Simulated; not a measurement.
Start from `CBC(N)=[Se]` and change one atom or group to get `CC(N)=[Se]`.

PBE0-D4/def2-TZVP geometries, multiplicity 1. Each molecule was computed in one conformer, which needn't be the lowest. `CBC(N)=[Se]` holds a close contact that its SMILES doesn't draw: Se···B 2.36 Å.

Scalar relativity is left out up to krypton. Spin–orbit coupling is left out; it splits and shifts lone-pair levels of the heavy atoms by tenths of an eV.

```json
{"property": "LUMO energy (PBE0/def2-TZVPP) / eV", "`CBC(N)=[Se]`": "-1.20"}
{"property": "LUMO energy (ωB97M-V/def2-TZVPP) / eV", "`CBC(N)=[Se]`": "0.88"}
{"property": "LUMO energy (B3LYP/def2-TZVPP) / eV", "`CBC(N)=[Se]`": "-1.39"}
{"property": "HOMO–LUMO gap (PBE0/def2-TZVPP) / eV", "`CBC(N)=[Se]`": "5.44"}
{"property": "HOMO energy (B3LYP/def2-TZVPP) / eV", "`CBC(N)=[Se]`": "-6.43"}
{"property": "HOMO energy (PBE/def2-TZVPP) / eV", "`CBC(N)=[Se]`": "-5.62"}
```

Problem. What does the change do to each property? (Estimate.)

Solution. Computed: 
```csv
property,`CC(N)=[Se]`,shift
LUMO energy (PBE0/def2-TZVPP) / eV,-1.09,0.11
LUMO energy (ωB97M-V/def2-TZVPP) / eV,0.97,0.09
LUMO energy (B3LYP/def2-TZVPP) / eV,-1.29,0.10
HOMO–LUMO gap (PBE0/def2-TZVPP) / eV,4.63,-0.81
HOMO energy (B3LYP/def2-TZVPP) / eV,-5.49,0.94
HOMO energy (PBE/def2-TZVPP) / eV,-4.61,1.01
```

With PBE0 the HOMO rises by 0.92 eV and the LUMO rises by 0.11 eV, so the gap narrows by about 0.81 eV. PBE moves the HOMO by 1.01 eV and ωB97M-V by 0.82 eV. The zero-point energy changes by -31.9 kJ/mol with -6 modes.

Positive LUMOs are unbound, so they and the gaps depend on the basis.

B3LYP here is the variant with VWN-RPA as its local correlation; programs differ in this.

Wall-clock times of runs on species here (9 to 11 atoms): PBE0-D4/def2-TZVPP single point (2 runs), 3 to 3.3 s each; B97M-V/def2-TZVPP single point (2 runs), 8.5 to 9 s each; wB97M-V/def2-TZVPP single point (2 runs), 12 s each; PBE0-D4/def2-TZVP relaxation (2 runs), 39 to 63 s each; PBE0-D4/def2-TZVP vibrational analysis (2 runs), 1.8 to 2.7 min each. They ran on 4 threads of Arm Neoverse V1 or Arm Neoverse V2. The hosts were shared, so the times are rough. The program was a development build.
